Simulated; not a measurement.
All-electron atom: Pa+ in [Rn] 5f2 7s2 (the NIST ground configuration).

All-electron calculation, non-relativistic Kohn-Sham, PBE, spin-polarised, spherical densities, point nucleus; open shells are filled with parallel spins first (spin-orbit coupling, left out, can overturn this in heavy ions); relativity is left out, which matters for an element this heavy. Program: a radial shooting solver on a logarithmic mesh with Libxc functionals.

Energy parts (hartree):
| part | energy |
|---|---|
| total | -25010.9233 |
| kinetic | 25005.8364 |
| electron-nucleus | -59307.2803 |
| Hartree | 9717.7266 |
| exchange-correlation | -427.2061 |

Orbitals (lengths in bohr, moments of r in powers of bohr):
\begin{tabular}{lrrr}
orbital & occ. & eigenvalue (hartree) & <r^4> \\ \hline
1s down & 1 & -3608.803 & 3.426e-07 \\
1s up & 1 & -3608.803 & 3.426e-07 \\
2s up & 1 & -624.4487 & 0.00005373 \\
2s down & 1 & -624.4482 & 0.00005373 \\
2p up & 3 & -603.8881 & 0.00003333 \\
2p down & 3 & -603.8879 & 0.00003333 \\
3s up & 1 & -156.8220 & 0.001736 \\
3s down & 1 & -156.8132 & 0.001736 \\
3p up & 3 & -146.7972 & 0.001508 \\
3p down & 3 & -146.7890 & 0.001508 \\
3d up & 5 & -128.0726 & 0.0009658 \\
3d down & 5 & -128.0667 & 0.0009657 \\
4s up & 1 & -39.40218 & 0.03399 \\
4s down & 1 & -39.39892 & 0.03398 \\
4p up & 3 & -34.80002 & 0.03510 \\
4p down & 3 & -34.79653 & 0.03509 \\
4d up & 5 & -26.22970 & 0.03689 \\
4d down & 5 & -26.22542 & 0.03687 \\
4f up & 7 & -14.38513 & 0.03898 \\
4f down & 7 & -14.37817 & 0.03893 \\
5s up & 1 & -8.77602 & 0.6167 \\
5s down & 1 & -8.74190 & 0.6138 \\
5p up & 3 & -7.01901 & 0.7551 \\
5p down & 3 & -6.98214 & 0.7513 \\
5d up & 5 & -3.96656 & 1.281 \\
5d down & 5 & -3.92406 & 1.276 \\
6s up & 1 & -1.57979 & 15.02 \\
6s down & 1 & -1.54499 & 15.42 \\
6p up & 3 & -1.08491 & 24.50 \\
6p down & 3 & -1.05671 & 25.42 \\
5f up & 2 & -0.61565 & 9.547 \\
5f down & 0 & -0.57185 & 10.36 \\
6d up & 0 & -0.38940 & 119.5 \\
6d down & 0 & -0.37638 & 128.9 \\
7s up & 1 & -0.32185 & 536.9 \\
7s down & 1 & -0.31772 & 556.2 \\
7p up & 0 & -0.22215 & 1074 \\
7p down & 0 & -0.21961 & 1113 \\
\end{tabular}

The highest occupied level is 7s down at -8.646 eV. The configuration is held as typed, so some empty levels lie below it. The density falls to 0.001 e/bohr^3 at r = 5.31 bohr. For comparison, the ionisation energy in NIST's Atomic Spectra Database is 11.9 eV (semi-empirical). In exact Kohn-Sham theory the highest level is minus the ionisation energy, but local and semilocal functionals leave it too shallow, through self-interaction and a potential that decays too fast; potentials with the right tail come closer.

Cost: the run behind this took 0.3 s of wall time on one thread of Intel Xeon Platinum 8488C. The host was shared, so the time is rough.
